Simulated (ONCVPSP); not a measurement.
**mendelevium, ONCV: configuration errors across variants**

- Element: Md
- Generator: ONCVPSP 4.0.1
- Type: optimised norm-conserving Vanderbilt (ONCV)
- Functional: PW91
- Relativity: fully relativistic
- Frozen core: [Xe] 4f14 5d10
- Valence charge: 23
- Reference configuration: 5f13 6s2 6p6 7s1 (charge +1)
- Partial waves: 6s+7s: rc 2.20 bohr, ncon 4, nbas 7, qcut 6.8 1/bohr, 3 projectors, debl 3.5 Ha; 6p: rc 2.30 bohr, ncon 4, nbas 7, qcut 5.9 1/bohr, 1 projector; d scattering state at 0.14 Ha: rc 1.95 bohr, ncon 3, nbas 7, qcut 4.9 1/bohr, 3 projectors, debl 3.1 Ha; 5f: rc 0.85 bohr, ncon 3, nbas 6, qcut 13 1/bohr, local
- Local potential: the f channel
- Core correction: Teter function, fcfact 2.5, rcfact 1.8

Open shells are filled in proportion to 2j + 1.

In the d channel the program set the typed energies aside and used 0.050, 3.150, 6.250 Ha (j = l + 1/2; the other j can differ).

All-electron excitation energies from the reference (eV): (1) 5f13 6s2 6p6 7s0 12.854; (2) 5f12 6s2 6p6 7s0 40.520; (3) 5f13 6s2 6p6 6d1 7s0 3.566.

2 further variants failed, have other tests or too few solved ones, and are left out.

A true bound ghost makes a file unfit for plane-wave use even where its test errors are small: the radial tests pick states by their node count and pass the ghost by.

The file “base” misses its own reference levels by 1.3 eV. The file “core correction Teter function, fcfact 7, rcfact 1.8” misses its own reference levels by 1.3 eV. The file “core correction Teter function, fcfact 2.5, rcfact 2.06” misses its own reference levels by 1.3 eV. The file “f: rc 0.64” misses its own reference levels by 1.3 eV. The file “s: qcut 8.1” misses its own reference levels by 1.3 eV. The file “all radii but the core radius scaled by about 1.10 (s 2.42, p 2.54, d 2.14, f 0.94 bohr)” misses its own reference levels by 1.3 eV. The file “core correction Teter function, fcfact 2.5, rcfact 1.2” misses its own reference levels by 1.3 eV. The file “d: rc 1.88” misses its own reference levels by 1.3 eV.

Errors AE − PS in meV (a dash: test not solved or not reliable):

```tsv
change	(1)	(2)	(3)	bound ghosts	GHOST(+) flags above zero
base	-3.6	+20	-7.3	s, p3/2, p1/2	d5/2, d3/2
core correction Teter function, fcfact 7, rcfact 1.8	-8.2	-13	-9.6	s, p3/2, p1/2	d5/2, d3/2
core correction Teter function, fcfact 2.5, rcfact 2.06	-21	-62	-11	s, p3/2, p1/2	d5/2, d3/2
f: rc 0.64	-3.5	+122	-7.0	s, p3/2, p1/2	s, p3/2, d5/2, d3/2
s: qcut 8.1	-3.7	+21	-6.4	s, p3/2, p1/2	d5/2, d3/2
all radii but the core radius scaled by about 1.10 (s 2.42, p 2.54, d 2.14, f 0.94 bohr)	-3.6	+28	-7.9	s, p3/2, p1/2	d5/2, d3/2
core correction Teter function, fcfact 2.5, rcfact 1.2	-0.9	+42	-5.3	s, p3/2, p1/2	d5/2, d3/2
f: nproj 1; local potential polynomial inside 0.80 bohr (lpopt 5, dvloc0 6 Ha)	-2.2	+27	-7.1	s, p3/2, p1/2	s, d5/2, d3/2
d: rc 1.88	-3.6	+20	-7.3	s, p3/2, p1/2	d5/2, d3/2
```

Task: Give the same row for: d: ncon 4, nbas 8.

Result: -3.6, +20, -7.0; bound ghosts: s, p3/2, p1/2; GHOST(+) flags above zero: d5/2, d3/2.

Cost: 10 timed runs behind this took 8.7 to 11 s of wall time each (median 9.3 s), on one thread (processor not recorded).
